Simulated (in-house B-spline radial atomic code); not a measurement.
Inner levels of moscovium as electrons are removed. A shift is the extra binding of the orbital against the neutral atom ([Rn] 5f14 6d10 7s2 7p1/2(2) 7p3/2(1)). The density at the nucleus is averaged over the nuclear charge. Computed with an all-electron radial atomic-structure program (B-spline basis): Dirac-Hartree-Fock, jj configuration that fills j = l - 1/2 first, finite nuclei.

For ions that NIST doesn't list, the configuration is carried over from the isoelectronic series.

A number in brackets counts the electrons of a j subshell.

```
  ion                                  configuration  shift of 4f7/2 (eV)  shift of 3s1/2 (eV)  shift of 4d5/2 (eV)  radius of 4f7/2 (bohr)  radius of 3s1/2 (bohr)  radius of 4d5/2 (bohr)  Σ<r²> (bohr²)  change of density at nucleus (bohr⁻³)
Mc24+                                  [Rn] 5f5/2(5)               612.95               630.91               612.97                 0.24365                 0.10164                 0.25914         16.128                                17553.3
Mc25+                                  [Rn] 5f5/2(4)                    ?                    ?                    ?                       ?                       ?                       ?              ?                                      ?
Mc26+  [Xe] 4f14 5d10 5f5/2(6) 5f7/2(2) 6s2 6p1/2(1)               642.07               658.24               641.78                 0.24382                 0.10163                 0.25931         12.917                                12909.2
Mc27+           [Xe] 4f14 5d10 5f5/2(6) 5f7/2(2) 6s2                677.1               694.47               676.72                 0.24371                 0.10163                 0.25923         12.127                                 8454.5
Mc28+           [Xe] 4f14 5d10 5f5/2(6) 5f7/2(1) 6s2               721.12                740.9               720.79                 0.24352                 0.10163                 0.25905         11.608                                10619.9
Mc29+                    [Xe] 4f14 5d10 5f5/2(6) 6s2                    ?                    ?                    ?                       ?                       ?                       ?              ?                                      ?
Mc30+                    [Xe] 4f14 5d10 5f5/2(5) 6s2               812.58               837.19               811.84                 0.24305                 0.10162                 0.25867         10.632                                15273.5
Mc31+                    [Xe] 4f14 5d10 5f5/2(4) 6s2               860.03               887.03               858.82                 0.24277                 0.10162                 0.25848         10.173                                17763.2
```

(1) Fill in the row of Mc25+.

(2) Fill in the row of Mc29+.

Results:

(1) shift of 4f7/2 (eV): 657.24; shift of 3s1/2 (eV): 677.18; shift of 4d5/2 (eV): 656.85; radius of 4f7/2 (bohr): 0.24341; radius of 3s1/2 (bohr): 0.10164; radius of 4d5/2 (bohr): 0.25897; Σ<r²> (bohr²): 15.529; change of density at nucleus (bohr⁻³): 20047.3.

(2) shift of 4f7/2 (eV): 765.88; shift of 3s1/2 (eV): 788.23; shift of 4d5/2 (eV): 765.59; radius of 4f7/2 (bohr): 0.24331; radius of 3s1/2 (bohr): 0.10163; radius of 4d5/2 (bohr): 0.25886; Σ<r²> (bohr²): 11.107; change of density at nucleus (bohr⁻³): 12848.6.

Timing: 9 timed runs behind this needed 0.86 to 1.8 s of wall time each (median 0.99 s), on one thread (processor not recorded).
